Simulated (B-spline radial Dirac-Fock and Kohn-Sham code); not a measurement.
## Subshell cross sections of Md⁷⁺, photon energy 600 eV

System: Md⁷⁺ in the configuration [Rn] 5f8.

Calculated with a B-spline atomic structure program, using the independent-particle Dirac-Slater model, thresholds from Dirac-Fock. The asymmetry parameter β is from the dipole term alone. Kinetic energies are from the vacuum level. Open shells are spread statistically over j, without multiplet splitting.

```tsv
subshell	electrons	binding (eV)	kinetic (eV)	σ (kb)	β
O2 (5p1/2)	2	512.8	87.15	30.5	0.32
O3 (5p3/2)	4	409.4	190.6	137	-0.07
O4 (5d3/2)	4	279.4	320.6	95.6	-0.47
O5 (5d5/2)	6	263.6	336.4	170	0.14
O6 (5f5/2)	3.43	120.0	480.0	137	0.42
O7 (5f7/2)	4.57	117.3	482.7	185	0.50
P1 (6s)	2	173.2	426.8	11.2	0.81
P2 (6p1/2)	2	141.5	458.5	7.35	0.05
P3 (6p3/2)	4	119.0	481.0	34.2	0.46
```

Branching ratios of the spin-orbit partners (statistical value in brackets): 5p 4.48 (2.00), 5d 1.77 (1.50), 5f 1.35 (1.33), 6p 4.65 (2.00).
